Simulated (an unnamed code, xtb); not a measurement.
## Two isomers of C4H6OSSi

We compare a, `[SiH3]c1ccoc1S`, a singlet, with b, `[SiH3]c1coc(S)c1`, a singlet. Both are isolated molecules in the gas phase, relaxed with B3LYP/def2-SVP; the shapes shown needn't be the lowest conformers.

a (Å):

```xyz
13

C    -0.6289    0.2061    0.3136
C    -0.2024    1.2662    1.1942
C     0.8175    1.9162    0.5615
C     0.1860    0.3189   -0.7922
O     1.0564    1.3570   -0.6492
S     0.1690   -0.5616   -2.3143
Si   -1.9693   -1.0726    0.6053
H    -1.4182   -2.4558    0.5259
H    -3.0773   -0.9439   -0.3842
H    -2.5228   -0.8508    1.9731
H    -0.6063    1.5023    2.1771
H     1.4506    2.7573    0.8337
H     1.3342   -1.2374   -2.1420
```

b (Å):

```yaml
atoms:
  - { symbol: C, position_ang: [-0.9215, 0.0840, 0.1092] }
  - { symbol: C, position_ang: [-0.7219, 0.6664, 1.3367] }
  - { symbol: C, position_ang: [1.2868, 0.2545, 0.5741] }
  - { symbol: C, position_ang: [0.4096, -0.1785, -0.3835] }
  - { symbol: O, position_ang: [0.5920, 0.7660, 1.6354] }
  - { symbol: S, position_ang: [3.0345, 0.1296, 0.6824] }
  - { symbol: Si, position_ang: [-2.5711, -0.2570, -0.7013] }
  - { symbol: H, position_ang: [-2.7460, -1.7151, -0.9666] }
  - { symbol: H, position_ang: [-2.6873, 0.4638, -2.0031] }
  - { symbol: H, position_ang: [-3.6555, 0.2073, 0.2115] }
  - { symbol: H, position_ang: [-1.4080, 1.0557, 2.0862] }
  - { symbol: H, position_ang: [3.3080, 1.4583, 0.6306] }
  - { symbol: H, position_ang: [0.6890, -0.6269, -1.3349] }
```

Runs give these differences E(b) − E(a): GFN2-xTB +4.67 kJ/mol; HF/STO-3G −1.17 kJ/mol (at GFN2-xTB geometries); r2SCAN-D4/def2-SVP +5.29 kJ/mol (at GFN2-xTB geometries).

Question: Estimate which is lower in electronic energy at CCSD(T)/def2-SVP + ΔMP2/def2-TZVPP, and by roughly how much.

Answer: Too close to call at this level: CCSD(T)/def2-SVP + ΔMP2/def2-TZVPP gives E(b) − E(a) = +0.06 kJ/mol.

Level by level:

```tsv
level	geometry	E(b) − E(a) (kJ/mol)	departure from the last row (kJ/mol)	job, with rough time for the two
GFN2-xTB	GFN2-xTB	+4.67	+4.62	optimisation
HF/STO-3G	GFN2-xTB	−1.17	−1.23	single point, 0.5 s
r2SCAN-D4/def2-SVP	GFN2-xTB	+5.29	+5.24	single point, 3.4 s
B3LYP/def2-SVP	B3LYP/def2-SVP	−0.64	−0.69	optimisation, 2.4 min
HF/def2-SVP	B3LYP/def2-SVP	−2.65	−2.70	part of the CCSD(T) run
MP2/def2-SVP	B3LYP/def2-SVP	+2.77	+2.72	part of the CCSD(T) run
CCSD(T)/def2-SVP	B3LYP/def2-SVP	+1.54	+1.48	single point
CCSD(T)/def2-SVP + ΔMP2/def2-TZVPP	B3LYP/def2-SVP	+0.06		single point, 57 s
```

As drawn, both hold the same kinds of bond in the same numbers.

The largest departure from CCSD(T)/def2-SVP + ΔMP2/def2-TZVPP is that of r2SCAN-D4/def2-SVP, 5.24 kJ/mol. The last row adds to CCSD(T) the change of the MP2 difference between the two basis sets, here −1.48 kJ/mol.

With thermal terms from frequencies at re-optimised GFN2-xTB minima (ideal gas, soft modes damped towards free rotors, one conformer each, 298.15 K, 1 atm): the zero-point term adds −0.04 kJ/mol; ΔH is 0.00 and ΔG +0.11 kJ/mol.

The correlated steps freeze 15 core orbitals. Programs: unnamed code, xtb 6.7.1; the last row on 2 threads of Intel(R) Xeon(R) 6975P-C (Granite Rapids) on a shared host.
